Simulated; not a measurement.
Cf2+, 96 electrons, occupied as [Xe] 4f14 5d10 5f10 6s1 6p6 7p1 (not the ground configuration).

All-electron calculation, Dirac Kohn-Sham, LDA (Slater exchange, VWN5 correlation), spin-unpolarised, spherical densities, finite nucleus; open shells are shared between the two j in proportion to 2j + 1; Fermi nuclear charge, rms radius 5.84 fm (estimated from 0.836 A^(1/3) + 0.57 fm). Program: a radial shooting solver on a logarithmic mesh with Libxc functionals.

Energy parts (hartree):
part                       energy
total                 -33056.4929
kinetic                41939.4421
electron-nucleus      -86626.2289
Hartree                12152.6268
exchange-correlation    -522.3329

Orbitals (lengths in bohr, moments of r in powers of bohr; r(max) is where P^2 peaks; r(90%) holds 90 % of the orbital's charge):
orbital      occ.  eigenvalue (hartree)   <1/r>       <r^4>    r(max)  r(90%)
1s1/2           2             -4962.348   137.6   1.395e-07  0.007220  0.0232
2s1/2           2             -950.4753   35.34  0.00001828   0.04401  0.0814
2p1/2           2             -920.1491   35.39  0.00001019   0.03076  0.0701
2p3/2           4             -726.8320   24.53  0.00002158   0.04051  0.0848
3s1/2           2             -245.2492   12.76   0.0006489    0.1247   0.198
3p1/2           2             -231.0575   12.69   0.0005416    0.1148   0.190
3p3/2           4             -185.7858   9.805   0.0009333    0.1340   0.217
3d3/2           4             -163.2078   9.712   0.0005804    0.1025   0.193
3d5/2           6             -154.3673   9.170   0.0006752    0.1075   0.201
4s1/2           2             -65.24371   5.479     0.01277    0.2765   0.414
4p1/2           2             -58.65943   5.377     0.01274    0.2716   0.415
4p3/2           4             -46.47545   4.383     0.02071    0.3083   0.468
4d3/2           4             -35.99052   4.212     0.02091    0.2950   0.471
4d5/2           6             -33.80290   4.020     0.02379    0.3052   0.486
4f5/2           6             -19.97371   3.778     0.02277    0.2554   0.482
4f7/2           8             -19.37406   3.706     0.02421    0.2598   0.490
5s1/2           2             -15.47017   2.482      0.2120    0.5645   0.832
5p1/2           2             -12.77429   2.373      0.2463    0.5766   0.865
5p3/2           4              -9.65852   1.992      0.4067    0.6504   0.981
5d3/2           4              -5.69612   1.773      0.6398    0.6915    1.10
5d5/2           6              -5.23326   1.696      0.7417    0.7149    1.14
6s1/2           1              -2.83371   1.040       5.014     1.186    1.84
6p1/2           2              -2.02576  0.9276       7.858     1.283    2.06
6p3/2           4              -1.51952  0.7687       14.92     1.488    2.42
5f5/2     4.28571              -0.96045   1.182       4.902    0.8621    1.80
5f7/2     5.71429              -0.89784   1.148       5.655    0.8801    1.86
7p1/2    0.333333              -0.50475  0.3401       333.0     3.335    5.28
7p3/2    0.666667              -0.43517  0.2981       538.3     3.850    5.94

The highest occupied level is 7p3/2 at -11.842 eV. The density falls to 0.001 e/bohr^3 at r = 4.60 bohr. The electron density at the nucleus is 1.023e+07 e/bohr^3. Summed over all electrons, <r^2> = 67.90 bohr^2, which gives a Langevin (diamagnetic) susceptibility term of -53.8 x 10^-6 cm^3/mol.

The run behind this took 0.21 s of wall time on one thread of Arm Neoverse V2. The host was shared with other jobs.
